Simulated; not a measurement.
Job for the program: U-wB97X-V/cc-pVTZ on CH7BO (SMILES BC.O), a point of a bond scan (R = 1.804 Å).

Input:
```yaml
crystal:
  periodic: [false, false, false]
  atoms:
    - {symbol: B, position_ang: [0.67230456, -0.24457985, -0.23167680]}
    - {symbol: H, position_ang: [1.64076156, -1.34673913, 0.81838986]}
    - {symbol: H, position_ang: [1.32603407, 0.52453290, -0.89494853]}
    - {symbol: C, position_ang: [-0.64248602, -0.83071409, -0.90081973]}
    - {symbol: H, position_ang: [-1.27088099, -0.07313833, -1.38419895]}
    - {symbol: H, position_ang: [-1.26912320, -1.39563636, -0.20494978]}
    - {symbol: H, position_ang: [-0.34904936, -1.52575781, -1.69518252]}
    - {symbol: O, position_ang: [0.04800893, 0.85380800, 1.02715023]}
    - {symbol: H, position_ang: [-0.45284351, 1.56013533, 0.59703885]}
    - {symbol: H, position_ang: [0.80724234, 1.26593675, 1.45997373]}
basis:
  gaussian:
    orbitals: cc-pVTZ
hamiltonian:
  xc: {name: wB97X-V}
magnetization: {spin_polarized: true, initial_magnetization: 0}
```

It printed:

```
WARN dft: RAYON_NUM_THREADS=1 ignored (pool sized by the plan → 1); use --threads N
Functional definition: wB97X-V
integrals: 0.10 GiB planned
963 factors; their error is unknown
integrals: 0.13 GiB planned
252 factors; integrals over basis functions are off by at most 2.4e-5 eV
mean field: 1.20 GiB planned
mean field evaluation 1: about -3868.8138 eV, gradient 3.3e1 eV
mean field evaluation 2: about -3870.3363 eV, gradient 2.8e1 eV
mean field evaluation 4: about -3872.9697 eV, gradient 1.3e0 eV
mean field evaluation 8: about -3872.9643 eV, gradient 2.8e-1 eV
mean field -3872.96449219 eV, -142.3288198983 hartree, gradient 7.8e-5 eV, S^2 0.000000; 0 other end points of the search recorded, 0 dependent functions left out
reference -3872.96449029 eV, -142.3288198286 hartree; 13, 13 occupied and 175, 175 virtual orbitals, 963 factors
Total energy: -3872.96449029 eV, -142.3288198286 hartree
```

The run converged.

Cost: roughly 21 core-seconds.
